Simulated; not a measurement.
`ClB1CC1` + BH₃ → `BB1CC1` + HCl  (formal exchange of groups at a B–Cl bond)

Computed with an electronic-structure code on PBE0-D4/def2-TZVP structures; ΔE is electronic, products minus reactants. CCSD(T)/CBS adds triple-zeta CCSD(T) − MP2 to the extrapolated MP2 energy (def2 sets, frozen cores). This one scheme is used for every species. Functionals use def2-TZVPP. B3LYP here is the variant with VWN-RPA as its local correlation; programs differ in this.

| level | ΔE (kcal/mol) | difference from CCSD(T)/CBS |
| --- | --- | --- |
| PBE-D4 | 8.3 | -4.5 |
| PBE0-D4 | 10.5 | -2.3 |
| r2SCAN0-D4 | 11.5 | -1.3 |
| ωB97M-V | 13.0 | 0.2 |
| revPBE | 8.7 | -4.1 |
| BLYP | 9.9 | -2.9 |
| r2SCAN | 9.8 | -3.0 |
| B3LYP | 11.4 | -1.4 |
| r2SCAN0 | 11.5 | -1.3 |
| CAM-B3LYP | 12.3 | -0.5 |
| RPA@PBE/def2-TZVPP | 14.0 | 1.2 |
| CCSD(T)/def2-SVP | 16.2 | 3.4 |
| HF/def2-TZVPP | 16.9 | 4.1 |
| HF/def2-QZVPP | 16.8 | 4.0 |
| MP2/CBS(def2) | 14.7 | 1.9 |
| CCSD/CBS(def2) | 13.0 | 0.2 |
| CCSD(T)/CBS | 12.8 | 0 |

Largest T1 diagnostic among the species: 0.014.

At CCSD(T), def2-SVP lies +3.4 kcal/mol from the extrapolated value and def2-TZVPP +0.6 kcal/mol. From PBE to PBE0 (25 % exact exchange), in def2-TZVPP and without D4, ΔE moves by +2.2 kcal/mol. Leaving LDA and LC-ωPBE aside and taking each functional with its dispersion term where it has one, the values, not all of them listed here, spread over 5.5 kcal/mol, from PBE-D4 to BHLYP-D4. LDA lies −1.6 kcal/mol from PBE without D4.

CCSD(T)/CBS has its own doubt, a few kJ/mol and more with outer-core shells, so smaller differences from it don't rank the levels.

Wall times of runs on species here (2 to 10 atoms): CCSD(T)/def2-SVP single point (4 runs), 0.1 to 2.5 s each; r2SCAN0-D4/def2-TZVPP single point (4 runs), 0.55 to 4.9 s each; wB97M-V/def2-TZVPP single point (4 runs), 0.8 to 12 s each; PBE0-D4/def2-TZVP vibrational analysis (4 runs), 1.5 s to 1.8 min each. They ran on 2 threads of AMD EPYC 7B13 or Arm Neoverse V1 (where recorded). Some hosts were shared, and the program was a development build.
